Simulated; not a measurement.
Reactions of `F[SiH]([SiH3])S`.

Program: an electronic-structure code. Geometries: PBE0-D4/def2-TZVP. ΔE: electronic, gas phase. CBS: MP2 limit from def2 TZ/QZ plus the TZ coupled-cluster correction, frozen cores. This one scheme is used for every species. Functionals use def2-TZVPP. No spin–orbit coupling; open shells (•) take unrestricted orbitals. Each species was taken in one conformer, which may not be the lowest.

```json
{"reaction": "`F[SiH]([SiH3])S` → `F[SiH3]` + `[SiH]S`", "PBE0-D4 (kJ/mol)": "187", "CCSD/CBS(def2) (kJ/mol)": "168"}
{"reaction": "`F[SiH]([SiH3])S` → `[SH]`• + `F[SiH][SiH3]`•", "PBE0-D4 (kJ/mol)": "385", "CCSD/CBS(def2) (kJ/mol)": "386"}
{"reaction": "`F[SiH]([SiH3])S` + H–F → `F[SiH](F)[SiH3]` + H₂S", "PBE0-D4 (kJ/mol)": "-66", "CCSD/CBS(def2) (kJ/mol)": "-80"}
{"reaction": "`F[SiH]([SiH3])S` + `N[SiH2]CF` → `N[SiH2][SiH](F)[SiH3]` + `FCS`", "PBE0-D4 (kJ/mol)": "94", "CCSD/CBS(def2) (kJ/mol)": "106"}
{"reaction": "`F[SiH]([SiH3])S` + H₂ → `[SiH3][SiH2]S` + H–F", "PBE0-D4 (kJ/mol)": "108", "CCSD/CBS(def2) (kJ/mol)": "112"}
{"reaction": "`F[SiH]([SiH3])S` + CH₃OH → `CO[SiH]([SiH3])S` + H–F", "PBE0-D4 (kJ/mol)": "32", "CCSD/CBS(def2) (kJ/mol)": "32"}
{"reaction": "`F[SiH]([SiH3])S` + `O[SiH3]` → `F[SiH]([SiH3])O[SiH3]` + H₂S", "PBE0-D4 (kJ/mol)": "-47", "CCSD/CBS(def2) (kJ/mol)": "-62"}
{"reaction": "`F[SiH]([SiH3])S` + `C1CCOC1` → `[SiH3][SiH2]S` + `FC1CCOC1`", "PBE0-D4 (kJ/mol)": "192", "CCSD/CBS(def2) (kJ/mol)": "204"}
{"reaction": "`F[SiH]([SiH3])S` → `F[SiH]S`• + `[SiH3]`•", "PBE0-D4 (kJ/mol)": "320", "CCSD/CBS(def2) (kJ/mol)": "330"}
{"reaction": "`F[SiH]([SiH3])S` + `CSCN` → `N[SiH]([SiH3])S` + `CSCF`", "PBE0-D4 (kJ/mol)": "94", "CCSD/CBS(def2) (kJ/mol)": "100"}
```

Problem. Give the CCSD(T)/CBS values in the same order. (Estimate.)

Solution. The calculation gave: 170, 397, -75, 105, 113, 30, -58, 203, 336, 100 kJ/mol.

Largest T1 diagnostic: 0.016, for `[SiH]S`.

Wall times of runs on species here (2 to 13 atoms): PBE0-D4/def2-TZVPP single point (24 runs), 0.05 to 14 s each on 2 to 4 threads; PBE0-D4/def2-TZVP relaxation (24 runs), 0.15 s to 4.1 min each on 2 to 4 threads; CCSD(T)/def2-TZVPP single point (24 runs), 0.1 s to 7.9 min each on 2 to 4 threads, plus one NVIDIA H100 GPU for one of the runs; PBE0-D4/def2-TZVP vibrational analysis (23 runs), 0.15 s to 10 min each on 2 to 4 threads. They ran on various AMD EPYC, Arm Neoverse and Intel Xeon processors (where recorded). Some hosts and some GPUs were shared, and the program was a development build.
